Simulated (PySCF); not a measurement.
**Relativistic terms along the 6-electron series**

Hartree-Fock calculated with PySCF 2.14 for the closed shells 1s1/2, 2s1/2, 2p1/2, each ion in its own even-tempered s, p basis with a Gaussian nucleus. DC is four-component Dirac-Coulomb; Gaunt and Breit enter at first order (for levels, after relaxing the spinors in their mean field); X2C-1e keeps the bare 1/r₁₂; QED is absent.

```csv
ion,E(DC) (hartree),X2C-1e − DC (hartree),Gaunt (hartree),Breit (hartree)
Zn²⁴⁺,-1270.652,0.1286,0.5825,0.5532
Sr³²⁺,-2087.122,0.2580,1.227,1.164
Ag⁴¹⁺,-3266.289,0.4854,2.403,2.279
Eu⁵⁷⁺,-6110.379,1.192,6.142,5.825
Lu⁶⁵⁺,-7937.419,1.756,9.085,8.620
Au⁷³⁺,-10077.455,2.533,12.98,12.33
Ac⁸³⁺,-13265.681,3.951,19.58,18.62
Md⁹⁵⁺,-18031.276,6.790,31.01,29.55
Mt¹⁰³⁺,-21957.399,9.957,41.70,39.82
```

**Question.** Estimate the missing row, Cs⁴⁹⁺.

**Answer.** The calculation gives E(DC) (hartree) -4561.897; X2C-1e − DC (hartree) 0.7811; Gaunt (hartree) 3.965; Breit (hartree) 3.759.

**Question.** With what power of Z does each term grow between Z = 38 and Z = 109?

**Answer.** X2C-1e − DC: 3.47; Gaunt: 3.35; Breit: 3.35. One-electron relativistic terms scale as Z⁴α² at low Z and faster as Zα grows; two-electron ones (picture change, Gaunt, Breit) as Z³α².

Timing: 10 timed runs behind this took 44 s to 1.9 min of wall time each (median 77 s), on one thread of various Arm Neoverse and Intel Xeon processors. The hosts were shared with other jobs.
